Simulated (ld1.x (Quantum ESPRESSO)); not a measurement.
Sc RRKJ: all-electron and pseudo phase curves

| Item | Value |
| --- | --- |
| Element | scandium |
| Generator | ld1.x (Quantum ESPRESSO) 7.5 |
| Type | norm-conserving RRKJ (Kleinman–Bylander form) |
| Functional | BLYP |
| Relativity | non-relativistic |
| Frozen core | [Ne] |
| Valence charge | 11 |
| Reference configuration | 3s2 3p6 3d1 4s1.5 4p0 (charge +0.5) |
| Partial waves | 3s (bound): rc 1.25 bohr; 3p (bound): rc 1.55 bohr; 3d (bound): rc 1.40 bohr |
| Local potential | the d channel |
| Core correction | none |
| rho0 | 0.001 |

Occupied shells without a wave of their own: 4s. They enter only through the test configuration that unscreens the potential.

The phase is arctan(r·u′/u) with u = r·R(r), unwrapped; energies in Ry, scanned from -6 to 5 Ry. A pole is an energy at which the radial function vanishes at the test radius. The pseudo phase is shifted by a multiple of π to meet the all-electron one at the reference energy, and phase errors are pseudo minus all-electron; the curves can meet again beyond the range given. Levels narrower than the energy grid can be missing from the lists of poles.

```
channel  radius (bohr)  reference energy (Ry)  poles, all-electron  poles, pseudo  unbroken range about the reference energy with phases within 0.05 rad  phase error 1 Ry above the reference energy (rad)
      s           1.71                  -4.22                -3.22          -3.22                                                              below 2.1                                             +0.000
      p           1.71                  -2.70                -1.44          -1.44                                                        the whole range                                             +0.000
      d           1.71                  -0.48                 1.19           1.23                                                              below 4.1                                             +0.004
```

Phases in the p channel:

| E (Ry) | all-electron | pseudo |
| --- | --- | --- |
| -6.00 | 1.235 | 1.235 |
| -5.74 | 1.216 | 1.217 |
| -5.48 | 1.194 | 1.194 |
| -5.22 | 1.166 | 1.167 |
| -4.96 | 1.131 | 1.132 |
| -4.70 | 1.086 | 1.086 |
| -4.44 | 1.024 | 1.024 |
| -4.18 | 0.934 | 0.935 |
| -3.92 | 0.794 | 0.796 |
| -3.66 | 0.559 | 0.560 |
| -3.40 | 0.149 | 0.151 |
| -3.14 | -0.418 | -0.417 |
| -2.88 | -0.885 | -0.885 |
| -2.62 | -1.161 | -1.161 |
| -2.36 | -1.323 | -1.322 |
| -2.10 | -1.425 | -1.425 |
| -1.84 | -1.496 | -1.495 |
| -1.58 | -1.548 | -1.547 |
| -1.32 | -1.589 | -1.588 |
| -1.06 | -1.622 | -1.621 |
| -0.80 | -1.650 | -1.650 |
| -0.54 | -1.675 | -1.675 |
| -0.28 | -1.698 | -1.697 |
| -0.02 | -1.720 | -1.719 |
| 0.24 | -1.740 | -1.739 |
| 0.50 | -1.760 | -1.759 |
| 0.76 | -1.781 | -1.779 |
| 1.02 | -1.802 | -1.800 |
| 1.28 | -1.823 | -1.821 |
| 1.54 | -1.846 | -1.844 |
| 1.80 | -1.871 | -1.869 |
| 2.06 | -1.899 | -1.897 |
| 2.32 | -1.930 | -1.927 |
| 2.58 | -1.965 | -1.962 |
| 2.84 | -2.005 | -2.003 |
| 3.10 | -2.053 | -2.051 |
| 3.36 | -2.111 | -2.109 |
| 3.62 | -2.182 | -2.181 |
| 3.88 | -2.270 | -2.271 |
| 4.14 | -2.382 | -2.387 |
| 4.40 | -2.527 | -2.538 |
| 4.66 | -2.710 | -2.731 |
| 4.92 | -2.936 | -2.969 |

Time and hardware: the run behind this took 2.7 s on one thread (processor not recorded).
